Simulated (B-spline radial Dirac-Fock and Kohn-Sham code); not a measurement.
# Photoemission from At⁵⁺ at Al Kα (taken as 1486.9 eV), detector at θ = 30°, φ = 0°

System: astatine as At⁵⁺, [Xe] 4f14 5d10 6s2. These are calculated numbers from a radial B-spline solver; the model is Dirac-Hartree-Slater photoionisation with a Latter tail; cross sections with all multipoles, angular parameters from the dipole term and its interference with E2. Thresholds are orbital energies of the model. For linearly polarised light dσ/dΩ = σ/(4π) [1 + β P₂(cos θ) + (δ + γ cos²θ) sin θ cos φ], with θ from the polarisation vector and φ the angle between the beam and the projection of the electron momentum on the plane normal to the polarisation. The dipole factor is 1 + βP₂ and the non-dipole term is the rest of the bracket. Open shells are filled statistically over j.

Input of the calculation (task.json; shells as n, l, electrons):

```json
{"items": [{
  "Z": 85,
  "q": 5,
  "cfg": [[1, 0, 2], [2, 0, 2], [2, 1, 6], [3, 0, 2], [3, 1, 6], [3, 2, 10], [4, 0, 2], [4, 1, 6], [4, 2, 10], [4, 3, 14], [5, 0, 2], [5, 1, 6], [5, 2, 10], [6, 0, 2]],
  "A": 210,
  "rrms": 5.5391,
  "do": "xps",
  "hv": [60, 74.0, 80, 82.7, 94.5, 100, 114.0, 134.0, 168.0, 176.0, 190.0, 219.0, 290.0, 300, 739.0, 748.0, 756.0, 898.0, 1486.9, 1630.0, 2280.0, 3040.0, 4000, 4550.0, 5280.0, 5460.0, 8047.8, 9000.0, 10800.0, 12000]
}]}
```

Command: `python xray2_run.py task.json out`

| subshell | threshold (eV) | σ (kb) | β | γ | δ | dipole factor | non-dipole term | dσ/dΩ (kb/sr) |
| --- | --- | --- | --- | --- | --- | --- | --- | --- |
| 4s | 1079.9 | 26.9 | 1.72 | 0.83 | 0.003 | 2.076 | +0.311 | 5.12 |
| 4p1/2 | 949.2 | 27.8 | 1.12 | 0.57 | 0.059 | 1.701 | +0.245 | 4.30 |
| 4p3/2 | 799.8 | 92.2 | 1.17 | 0.38 | 0.032 | 1.734 | +0.157 | 13.9 |
| 4d3/2 | 585.1 | 132 | 0.93 | 0.07 | 0.011 | 1.581 | +0.031 | 16.9 |
| 4d5/2 | 557.0 | 195 | 1.11 | 0.03 | 0.010 | 1.695 | +0.017 | 26.5 |
| 4f5/2 | 275.6 | 176 | 1.00 | 0.13 | 0.070 | 1.626 | +0.083 | 24.0 |
| 4f7/2 | 268.8 | 224 | 1.01 | 0.14 | 0.070 | 1.630 | +0.087 | 30.6 |
| 5s | 253.9 | 8.28 | 1.80 | 0.55 | 0.000 | 2.123 | +0.205 | 1.53 |
| 5p1/2 | 206.3 | 7.98 | 1.53 | 0.43 | -0.001 | 1.958 | +0.162 | 1.35 |
| 5p3/2 | 175.0 | 21.8 | 1.46 | 0.25 | 0.000 | 1.914 | +0.092 | 3.48 |
| 5d3/2 | 105.8 | 20.9 | 1.19 | 0.00 | 0.001 | 1.746 | -0.001 | 2.91 |
| 5d5/2 | 101.4 | 30.2 | 1.32 | -0.03 | 0.003 | 1.825 | -0.008 | 4.37 |
| 6s | 74.60 | 1.71 | 1.81 | 0.50 | -0.001 | 2.130 | +0.187 | 0.316 |
